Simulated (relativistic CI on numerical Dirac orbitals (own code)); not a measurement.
# Bk4+: sensitivity of the levels to the model

Base calculation: Dirac-Coulomb-Breit CI, orbitals from a KLI potential per configuration, model QED (radiative potential, 1s self-energy scaled to tabulated hydrogen-like ionisation energies), valence Slater integrals scaled by 0.85, P86 correlation energy added to each configuration.

Configuration list (outside the closed core [Rn]): 5f7, 5f6.7s, 5f6.8s, 5f5.7s2. The list is cut by size and lacks configurations that can hold low levels.

Variants: (1) Slater integrals left unscaled; (2) no correlation estimate; (3) configuration mixing switched off; (4) non-relativistic limit. Shifts of the energy above 5f7 8S°_7/2, in cm⁻¹, for the lowest level and the first level of each name with at least 55 % of one term (blank where a level changes its place among those of its configuration and J or its character, or is not in the variant):

| Level | Base | Δ(1) | Δ(2) | Δ(3) | Δ(4) |
| --- | --- | --- | --- | --- | --- |
| 5f7 8S°_7/2 | 0.0 | 0.0 | 0.0 | 0.0 | 0.0 |
| 5f7 6P°_3/2 | 26543.4 | +4686.8 | -0.1 | +2.0 | +3420.5 |
| 5f7 6I°_17/2 | 28252.9 | +5220.4 | 0.0 | +0.3 | +3219.2 |
| 5f7 6I°_11/2 | 28898.8 | +5052.2 | 0.0 | +0.2 | +2573.2 |
| 5f7 6I°_13/2 | 29924.6 | +4978.2 | 0.0 | +0.1 | +1547.5 |
| 5f7 6I°_15/2 | 30276.7 | +4867.8 | 0.0 | 0.0 | +1195.4 |
| 5f7 6D°_1/2 | 35829.1 | +5105.1 | 0.0 | -0.4 | -671.4 |
| 5f7 6D°_3/2 | 36643.4 | +5190.5 | 0.0 | +0.9 | -1485.8 |
| 5f7 4N°_23/2 | 45158.9 | +7613.1 | 0.0 | +0.2 | +3423.4 |
| 5f7 4N°_21/2 | 46895.9 | +7477.3 | 0.0 | 0.0 | +1686.5 |
| 5f7 4L°_19/2 | 51244.6 | +7433.6 | 0.0 | -0.4 | +26.3 |

At this charge configurations can still be misplaced by up to about 7 % of their energy. Levels and lines within the n = 5 or 6 shells can be off by up to 10 % or somewhat more, and those that change n by about 2 %, since core polarisation is missing.

Ionisation energy from the two ground configurations alone: base 54.76 eV; Slater integrals left unscaled 55.31 eV; no correlation estimate 53.19 eV. The NIST ASD value (theoretical) is 56 eV. The gap of more than 2 % comes from missing correlation, or from a tabulated value that is itself an estimate.

LS names give the leading component of a level, which can be under half, so a name can repeat, a term be missing and a line seem to break the LS rules.

Timing: 5 timed runs behind this took 1.3 to 1.6 s of wall time each (median 1.6 s), on one thread (processor not recorded).
